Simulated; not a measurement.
Reactions of C3H6O2Si (`C=C=C(O)[SiH2]O`).

Calculated with an electronic-structure code (gas phase, PBE0-D4/def2-TZVP geometries, no zero-point term in ΔE). CCSD(T)/CBS adds triple-zeta CCSD(T) − MP2 to the extrapolated MP2 energy (def2 sets, frozen cores). This one scheme is used for every species. Functionals use def2-TZVPP. For Br, Se outer-core shells are correlated without core-valence functions, which leaves a few kJ/mol of doubt a bond. Scalar relativity is left out up to krypton. One conformer a species, not always the lowest.

```
                                                          reaction  CCSD(T)/CBS(def2) (kcal/mol)
`C=C=C(O)[SiH2]O` + `Cl[SiH2]Cl` → `O[SiH2][SiH](Cl)Cl` + `C=C=CO`                             ?
`C=C=C(O)[SiH2]O` + `[SiH3][SeH]` → `O[SiH2][Se][SiH3]` + `C=C=CO`                         -15.7
             `C=C=C(O)[SiH2]O` + `NCF` → `NC(F)[SiH2]O` + `C=C=CO`                           8.7
             `C=C=C(O)[SiH2]O` + `OC=S` → `O[SiH2]OC=S` + `C=C=CO`                             ?
     `C=C=C(O)[SiH2]O` + `C[SiH2]N` → `C[SiH2]N[SiH2]O` + `C=C=CO`                         -16.4
           `C=C=C(O)[SiH2]O` + `FBBr` → `O[SiH2]B(F)Br` + `C=C=CO`                           8.0
```

(1) Fill in the missing values. (An estimate is asked.)

Largest T1 diagnostic: 0.018, for `OC=S`.

Answers

(1) The program gave: `C=C=C(O)[SiH2]O` + `Cl[SiH2]Cl` → `O[SiH2][SiH](Cl)Cl` + `C=C=CO`: +4.3 kcal/mol; `C=C=C(O)[SiH2]O` + `OC=S` → `O[SiH2]OC=S` + `C=C=CO`: -22.1 kcal/mol.

Wall times of runs on species here (4 to 14 atoms): PBE0-D4/def2-TZVPP single point (14 runs), 1.1 to 7 s each on 2 to 4 threads, plus one NVIDIA H100 GPU for one of the runs; PBE0-D4/def2-TZVP vibrational analysis (10 runs), 22 s to 2.4 min each on 2 to 4 threads. They ran on various AMD EPYC, Arm Neoverse and Intel Xeon processors (where recorded). Some hosts and some GPUs were shared, so the times are rough. The program was a development build.
